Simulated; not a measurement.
Task: Coulomb parameter of the 5f shell of the americium ion Am3+ in the model configuration [Rn] 5f5 6d1, as a second difference U = [E(n + 0.25) + E(n - 0.25) - 2 E(n)] / (0.25)^2 with all orbitals relaxed. "Bare": the charge of the atom changes with n. "Screened": the 6d shell takes up the change at fixed total charge, which measures U(5f,5f) + U(6d,6d) - 2 U(5f,6d). Calculated with a radial shooting solver on a logarithmic mesh with Libxc functionals: scalar-relativistic Kohn-Sham, PBE, spin-unpolarised, spherical densities, finite nucleus; Fermi nuclear charge, rms radius 5.9048 fm. Estimate both.

Result: U(bare) = 14.748 eV, U(screened by 6d) = 2.651 eV, against the Slater integral F0(5f,5f) = 20.621 eV with frozen orbitals.

Run times: 5 timed runs behind this took 0.26 to 0.27 s of wall time each (median 0.27 s), on one thread (processor not recorded).
